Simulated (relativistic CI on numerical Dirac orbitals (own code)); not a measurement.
## Calculated levels, Cm XL

Calculated at this level of theory: Dirac-Coulomb-Breit CI, KLI orbitals optimised for each configuration, a model potential for QED, unscaled Slater integrals (own radial code, finite nucleus).

CI space (outside the closed core [Ar] 3d10): 4s²4p⁶4d¹⁰4f¹¹, 4s²4p⁶4d⁹4f¹², 4s²4p⁶4d¹⁰4f¹⁰5s, 4s²4p⁶4d⁸4f¹³, 4s²4p⁶4d¹⁰4f⁹5s², 4s²4p⁶4d¹⁰4f¹⁰5p, 4s²4p⁵4d¹⁰4f¹², 4s²4p⁶4d¹⁰4f⁹5s5p, 4s²4p⁶4d¹⁰4f¹⁰5d, 4s²4p⁶4d¹⁰4f⁹5p², 4s²4p⁶4d⁹4f¹¹5s, 4s²4p⁶4d⁹4f¹⁰5s², 4s4p⁶4d¹⁰4f¹², 4s²4p⁴4d¹⁰4f¹³, 4s²4p⁶4d¹⁰4f¹⁰6s, 4s²4p⁵4d⁹4f¹³, 4p⁶4d¹⁰4f¹³, 4s4p⁶4d⁹4f¹³, 4s4p⁶4d¹⁰4f¹¹5s, 4s4p⁵4d¹⁰4f¹³, 4p⁶4d¹⁰4f¹²5s. Levels of other configurations are missing.

The lowest level is 4s²4p⁶4d¹⁰4f¹¹ ⁴I°15/2, with 82 % of that term; Hund's rules for 4s²4p⁶4d¹⁰4f¹¹ give ⁴I° with J = 15/2, in agreement.

```tsv
No.	Configuration	Term	J	E (cm⁻¹)	%	Next component (%)	Landé g
1	4s²4p⁶4d¹⁰4f¹¹	⁴I°	15/2	0	82	17 ²K°	1.168
2	4s²4p⁶4d¹⁰4f¹¹	²G°	9/2	37449	45	35 ⁴F°	1.143
3	4s²4p⁶4d¹⁰4f¹¹	²H°	11/2	51379	53	34 ⁴G°	1.129
4	4s²4p⁶4d¹⁰4f¹¹	²P°	3/2	60290	39	35 ²D°	1.196
5	4s²4p⁶4d¹⁰4f¹¹	²D°	5/2	104323	58	17 ⁴F°	1.148
6	4s²4p⁶4d¹⁰4f¹¹	⁴I°	13/2	114506	94	5 ²K°	1.092
7	4s²4p⁶4d¹⁰4f¹¹	²F°	7/2	127569	44	17 ⁴D°	1.149
8	4s²4p⁶4d¹⁰4f¹¹	²H°	9/2	148889	38	35 ⁴F°	1.024
9	4s²4p⁶4d¹⁰4f¹¹	⁴G°	11/2	159164	45	31 ⁴I°	1.126
10	4s²4p⁶4d¹⁰4f¹¹	⁴F°	7/2	162624	60	33 ²G°	1.101
11	4s²4p⁶4d¹⁰4f¹¹	⁴S°	3/2	167634	49	24 ²D°	1.308
12	4s²4p⁶4d¹⁰4f¹¹	²K°	15/2	171980	64	19 ²L°	1.059
13	4s²4p⁶4d¹⁰4f¹¹	⁴G°	9/2	184759	69	16 ⁴F°	1.161
14	4s²4p⁶4d¹⁰4f¹¹	²D°	5/2	192966	48	30 ⁴F°	1.157
15	4s²4p⁶4d¹⁰4f¹¹	²P°	1/2	201369	81	19 ⁴D°	0.532
16	4s²4p⁶4d¹⁰4f¹¹	²I°	13/2	208830	61	38 ²K°	1.016
17	4s²4p⁶4d¹⁰4f¹¹	²I°	11/2	217126	47	45 ²H°	1.016
18	4s²4p⁶4d¹⁰4f¹¹	⁴D°	3/2	220738	39	35 ²D°	0.981
19	4s²4p⁶4d¹⁰4f¹¹	⁴D°	7/2	224244	68	12 ⁴G°	1.294
20	4s²4p⁶4d¹⁰4f¹¹	⁴G°	5/2	224584	38	31 ²F°	0.870
21	4s²4p⁶4d¹⁰4f¹¹	²L°	17/2	224926	100		1.053
22	4s²4p⁶4d¹⁰4f¹¹	⁴I°	11/2	250802	59	28 ²H°	1.021
23	4s²4p⁶4d¹⁰4f¹¹	²H°	9/2	257873	53	20 ²G°	0.955
24	4s²4p⁶4d¹⁰4f¹¹	²G°	9/2	274170	35	31 ⁴I°	0.977
25	4s²4p⁶4d¹⁰4f¹¹	²G°	7/2	289428	66	19 ⁴G°	0.955
26	4s²4p⁶4d¹⁰4f¹¹	⁴F°	5/2	300821	44	39 ²D°	1.027
27	4s²4p⁶4d¹⁰4f¹¹	²P°	3/2	304335	30	28 ⁴F°	1.122
28	4s²4p⁶4d¹⁰4f¹¹	²K°	13/2	311789	57	38 ²I°	0.991
29	4s²4p⁶4d¹⁰4f¹¹	²G°	7/2	319983	67	24 ⁴G°	0.932
30	4s²4p⁶4d¹⁰4f¹¹	²L°	15/2	338501	80	19 ²K°	0.961
31	4s²4p⁶4d¹⁰4f¹¹	²D°	3/2	340232	40	28 ⁴D°	0.999
32	4s²4p⁶4d¹⁰4f¹¹	⁴D°	5/2	343839	40	28 ⁴G°	1.051
33	4s²4p⁶4d¹⁰4f¹¹	²F°	7/2	346386	56	23 ⁴G°	1.122
34	4s²4p⁶4d¹⁰4f¹¹	⁴D°	1/2	347927	81	19 ²P°	0.118
35	4s²4p⁶4d¹⁰4f¹¹	²H°	11/2	353960	50	45 ²I°	1.018
36	4s²4p⁶4d¹⁰4f¹¹	²F°	5/2	377831	83	13 ²D°	0.909
37	4s²4p⁶4d¹⁰4f¹¹	²G°	9/2	385999	40	35 ²H°	0.958
38	4s²4p⁶4d¹⁰4f¹¹	²G°	9/2	412563	53	33 ²H°	1.011
39	4s²4p⁶4d¹⁰4f¹¹	²D°	3/2	457222	57	16 ⁴D°	0.891
40	4s²4p⁶4d¹⁰4f¹¹	²F°	7/2	500150	85	11 ²G°	1.119
41	4s²4p⁶4d¹⁰4f¹¹	²F°	5/2	507473	66	15 ⁴G°	0.879
42	4f¹⁰(5I)5s	⁶I	17/2	2123788	61	32 ⁴K	1.234
43	4f¹⁰(5I)5s	⁴I	15/2	2144957	42	22 ²K	1.132
44	4f¹⁰(3G)5s	⁴G	11/2	2181237	47	23 ⁶F	1.261
45	4f¹⁰(3P)5s	⁴P	5/2	2194034	26	25 ²D	1.380
46	4f¹⁰(3G)5s	²G	9/2	2194527	30	18 ⁴G	1.090
47	4f¹⁰(1D)5s	²D	3/2	2200572	34	18 ⁴D	1.003
48	4f¹⁰(3H)5s	⁴H	13/2	2209769	45	27 ⁶G	1.235
49	4f¹⁰(3H)5s	²H	11/2	2224524	30	17 ⁴H	1.094
50	4f¹⁰(3F)5s	⁴F	9/2	2227095	51	23 ⁶F	1.302
51	4f¹⁰(3F)5s	⁴F	9/2	2237163	36	25 ²G	1.225
52	4f¹⁰(3F)5s	²F	7/2	2238444	26	23 ⁴F	1.053
53	4f¹⁰(5I)5s	⁶I	15/2	2242039	66	15 ⁴I	1.194
54	4f¹⁰(3F)5s	²F	7/2	2244521	26	23 ²G	1.025
55	4f¹⁰(5I)5s	⁴I	13/2	2254777	41	33 ⁶I	1.093
56	4f¹⁰(1D)5s	²D	5/2	2271610	25	19 ⁴P	1.444
57	4f¹⁰(5I)5s	⁶I	17/2	2273881	31	24 ²L	1.147
58	4f¹⁰(1D)5s	²D	3/2	2279152	33	17 ⁴F	0.976
59	4f¹⁰(5I)5s	⁴I	15/2	2286058	32	26 ²L	1.042
60	4f¹⁰(5F)5s	⁶F	11/2	2290650	42	17 ⁴H	1.235
61	4f¹⁰(5G)5s	⁶G	13/2	2295971	44	22 ⁴H	1.251
62	4f¹⁰(5F)5s	⁶F	9/2	2299018	22	18 ²H	1.104
63	4f¹⁰(5F)5s	⁶F	7/2	2299112	31	16 ⁴G	1.109
64	4f¹⁰(5F)5s	⁴F	9/2	2301231	24	20 ⁶I	1.093
65	4f¹⁰(3L)5s	⁴L	19/2	2305712	80	17 ⁴M	1.134
66	4f¹⁰(3D)5s	⁴D	1/2	2306634	52	32 ⁶F	0.010
67	4f¹⁰(3F)5s	⁴F	5/2	2309734	32	23 ⁶S	1.344
68	4f¹⁰(5F)5s	⁴F	7/2	2310836	35	21 ⁴D	1.177
69	4f¹⁰(5G)5s	⁶G	11/2	2311965	37	20 ⁴I	1.171
70	4f¹⁰(3D)5s	²D	3/2	2316428	29	21 ⁴D	1.042
```

Energies count from the lowest computed level; ° marks odd parity. Percentages are summed over parent terms; the parents shown are those of the largest component, closed shells are left out there.

The mean weight of the leading LS term, summed over parents, in these 70 levels is 50 %, and that of the leading jj configuration (from the same eigenvectors) 90 %, so jj coupling describes them better and the LS labels are nominal.

At this charge energies of transitions that change n are usually good to better than 1 %, and those within a shell (Δn = 0) to a few per cent. Terms inside the open d or f shell come out 10 to 20 % too wide with unscaled integrals.

LS names give the leading component of a level, which can be under half, so a name can repeat, a term be missing and a line seem to break the LS rules.

Cost: the calculation behind this needed 16 s (wall time) on one thread (processor not recorded).
